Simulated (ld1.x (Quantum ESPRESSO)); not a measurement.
Ho (Z = 67) TM: all-electron and pseudo phase curves

holmium (Ho), norm-conserving Troullier–Martins (Kleinman–Bylander form), made with ld1.x (Quantum ESPRESSO) 7.5 (PBE, scalar-relativistic). Core [Kr] 4d10 4f10, reference 5s2 5p6 5d1 6s1 6p1. Waves: 5p (bound): rc 1.55 bohr; 5d (bound): rc 3.30 bohr; 5f channel at 0.15 Ry: rc 3.45 bohr; 5s (bound): rc 1.50 bohr. Local part: the s channel. Core correction: none.

Occupied shells without a wave of their own: 6p, 6s. They enter only through the test configuration that unscreens the potential.

The phase is arctan(r·u′/u) with u = r·R(r), unwrapped; energies in Ry, scanned from -6 to 5 Ry. A pole is an energy at which the radial function vanishes at the test radius. The pseudo phase is shifted by a multiple of π to meet the all-electron one at the reference energy, and phase errors are pseudo minus all-electron; the curves can meet again beyond the range given. Levels narrower than the energy grid can be missing from the lists of poles. n/a: not evaluated, since a narrow level or a reset projector energy made the automatic matching unsafe.

```json
{"channel": "s", "radius (bohr)": "3.77", "reference energy (Ry)": "-4.10", "poles, all-electron": "-4.09, 0.46, 4.71", "poles, pseudo": "-4.09, 0.41, 4.36", "unbroken range about the reference energy with phases within 0.05 rad": "below -0.6", "phase error 1 Ry above the reference energy (rad)": "-0.000"}
{"channel": "p", "radius (bohr)": "3.77", "reference energy (Ry)": "-2.24", "poles, all-electron": "-2.23, 1.30", "poles, pseudo": "-2.23, 1.28", "unbroken range about the reference energy with phases within 0.05 rad": "below 2.8", "phase error 1 Ry above the reference energy (rad)": "-0.000"}
{"channel": "d", "radius (bohr)": "3.77", "reference energy (Ry)": "-0.24", "poles, all-electron": "-0.01, 2.88", "poles, pseudo": "-0.01, 3.00", "unbroken range about the reference energy with phases within 0.05 rad": "below 1.0", "phase error 1 Ry above the reference energy (rad)": "+0.013"}
{"channel": "f", "radius (bohr)": "3.77", "reference energy (Ry)": "0.15", "poles, all-electron": "1.97", "poles, pseudo": "1.76, 4.69", "unbroken range about the reference energy with phases within 0.05 rad": "n/a", "phase error 1 Ry above the reference energy (rad)": "n/a"}
```

Phases in the s channel:

```
E (Ry)  all-electron  pseudo
 -6.00         1.456   1.456
 -5.74         1.453   1.453
 -5.48         1.450   1.450
 -5.22         1.447   1.447
 -4.96         1.443   1.443
 -4.70         1.439   1.439
 -4.44         1.434   1.434
 -4.18         1.425   1.425
 -3.92        -1.715  -1.715
 -3.66        -1.722  -1.722
 -3.40        -1.730  -1.730
 -3.14        -1.738  -1.738
 -2.88        -1.748  -1.748
 -2.62        -1.760  -1.760
 -2.36        -1.774  -1.774
 -2.10        -1.792  -1.792
 -1.84        -1.816  -1.816
 -1.58        -1.849  -1.849
 -1.32        -1.899  -1.900
 -1.06        -1.988  -1.991
 -0.80        -2.185  -2.196
 -0.54        -2.848  -2.911
 -0.28        -4.082  -4.136
 -0.02        -4.492  -4.516
  0.24        -4.641  -4.657
  0.50        -4.722  -4.736
  0.76        -4.780  -4.796
  1.02        -4.833  -4.853
  1.28        -4.891  -4.920
  1.54        -4.968  -5.018
  1.80        -5.098  -5.209
  2.06        -5.391  -5.748
  2.32        -6.255  -6.896
  2.58        -7.182  -7.418
  2.84        -7.500  -7.601
  3.10        -7.632  -7.690
  3.36        -7.704  -7.745
  3.62        -7.751  -7.783
  3.88        -7.784  -7.812
  4.14        -7.810  -7.836
  4.40        -7.832  -7.857
  4.66        -7.851  -7.877
  4.92        -7.868  -7.897
```

Run time: the calculation behind this took 2.1 s of wall time on one thread (processor not recorded).
